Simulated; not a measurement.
Polarisabilities and homonuclear dispersion coefficients (atomic units). Calculated with a radial shooting solver on a logarithmic mesh with Libxc functionals: non-relativistic Kohn-Sham, LB94 model potential, spin-unpolarised, spherical densities, point nucleus. Response by self-consistent Sternheimer equations with the Hartree and adiabatic LDA kernel. For heavy and open-shell atoms this level of theory can miss by tens of per cent. "Uncoupled" leaves out the induced potential. Quadrupole and octupole values are given only where no p, d or f shell is open. The Sternheimer factor gamma scales a distant field gradient at the nucleus by 1 - gamma.

| species | configuration | alpha1 (bohr^3) | alpha1, uncoupled | alpha2 (bohr^5) | alpha3 (bohr^7) | C6 | C8 | Sternheimer gamma |
|---|---|---|---|---|---|---|---|---|
| O2+ | [He] 2s2 2p2 | 1.652 | 2.533 | - | - | 2.206 | - | - |
| Si+ | [Ne] 3s2 3p1 | 18.07 | 29.87 | - | - | 92.21 | - | - |
| As3+ | [Ar] 3d10 4s2 | 6.387 | 10.98 | 13.36 | 51.85 | 19.22 | 254.8 | -5.23 |
| Fr+ | [Rn] | 21.05 | 36.63 | 143.8 | 1787 | 218.3 | 7825 | -202 |
| He+ | 1s1 | 0.3348 | 0.3393 | 0.3265 | 0.7928 | 0.1304 | 0.7225 | 0.179 |
| Be+ | [He] 2s1 | 19.93 | 27.13 | 58.86 | 512.8 | 47.91 | 1058 | 0.471 |

Timing: 6 timed runs behind this took 0.07 to 0.98 s of wall time each (median 0.21 s), on one thread (processor not recorded).
